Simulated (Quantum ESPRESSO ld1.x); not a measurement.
Np38+, 55 electrons, occupied as [Kr] 4d10 4f9. All-electron calculation, Dirac Kohn-Sham, LDA (Slater exchange, Perdew-Zunger correlation), spin-unpolarised, spherical densities, point nucleus; open shells are shared between the two j in proportion to 2j + 1. Program: ld1.x of Quantum ESPRESSO 7.5.

Normalised radial functions P(r) = r R(r) (large component), r in bohr:

r,3d5/2,4d5/2,4f5/2
0.001118,0.0001,0.0001,0.0000
0.001602,0.0002,0.0001,0.0000
0.002296,0.0007,0.0004,0.0000
0.003291,0.0018,0.0011,0.0000
0.004755,0.0051,0.0031,0.0000
0.006815,0.0139,0.0083,0.0001
0.009768,0.0363,0.0217,0.0005
0.01411,0.0937,0.0558,0.0018
0.02023,0.2245,0.1331,0.0061
0.029,0.4997,0.2932,0.0200
0.04156,1.0037,0.5765,0.0618
0.06005,1.7675,0.9651,0.1782
0.08607,2.5222,1.2113,0.4413
0.1234,2.7538,0.8621,0.9203
0.1782,2.0677,-0.3672,1.5429
0.2555,0.9465,-1.6829,1.8965
0.3662,0.2207,-1.8467,1.5915
0.5249,0.0204,-0.9296,0.8061
0.7584,0.0005,-0.1818,0.1900
1.087,0.0000,-0.0106,0.0157

3d5/2: eigenvalue -4977.1 eV, 0 radial nodes, <r> = 0.138 bohr, 90 % of the charge inside 0.213 bohr. 4d5/2: eigenvalue -2002.6 eV, 1 radial node at r = 0.163 bohr, <r> = 0.336 bohr, 90 % of the charge inside 0.492 bohr. 4f5/2: eigenvalue -1677.9 eV, 0 radial nodes, <r> = 0.313 bohr, 90 % of the charge inside 0.473 bohr.

Cost: the calculation behind this needed 1.2 s of wall time on one thread (processor not recorded).
